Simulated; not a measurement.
Se, 34 electrons, occupied as [Ar] 3d10 4s2 4p3.75 5p0.25 (fractional occupations, a model configuration). Calculated with a radial shooting solver on a logarithmic mesh with Libxc functionals: Dirac Kohn-Sham, PBE, spin-unpolarised, spherical densities, finite nucleus; open shells fill j = l - 1/2 first; Fermi nuclear charge, rms radius 4.14 fm.

Unscreened Slater integrals over Kohn-Sham orbitals (eV). Large and small components are both included. Empty in this configuration: 5p3/2.

integral,value
"F0(5p1/2,5p1/2)",2.0112
"F0(5p1/2,4p3/2)",2.6262
"G2(5p1/2,4p3/2)",0.055280
"F0(5p1/2,4p1/2)",2.6278
"G0(5p1/2,4p1/2)",0.047741
"F0(5p1/2,4s1/2)",2.6429
"G1(5p1/2,4s1/2)",0.073068
"F0(5p1/2,5p3/2)",2.0012
"G2(5p1/2,5p3/2)",1.0589
"F0(4p3/2,4p3/2)",10.867
"F2(4p3/2,4p3/2)",5.5771
"F0(4p3/2,4p1/2)",10.980
"G2(4p3/2,4p1/2)",5.6321
"F0(4p3/2,4s1/2)",12.056
"G1(4p3/2,4s1/2)",7.7375
"F0(4p3/2,5p3/2)",2.5957
"F2(4p3/2,5p3/2)",0.25205
"G0(4p3/2,5p3/2)",0.047880
"G2(4p3/2,5p3/2)",0.055110
"F0(4p1/2,4p1/2)",11.096
"F0(4p1/2,4s1/2)",12.213
"G1(4p1/2,4s1/2)",7.9397
"F0(4p1/2,5p3/2)",2.5973
"G2(4p1/2,5p3/2)",0.055061
"F0(4s1/2,4s1/2)",13.760
"F0(4s1/2,5p3/2)",2.6122
"G1(4s1/2,5p3/2)",0.074827
"F0(5p3/2,5p3/2)",1.9915
"F2(5p3/2,5p3/2)",1.0562

The calculation behind this took 0.2 s of wall time on one thread of Arm Neoverse N1. The host was shared, so the time is rough.
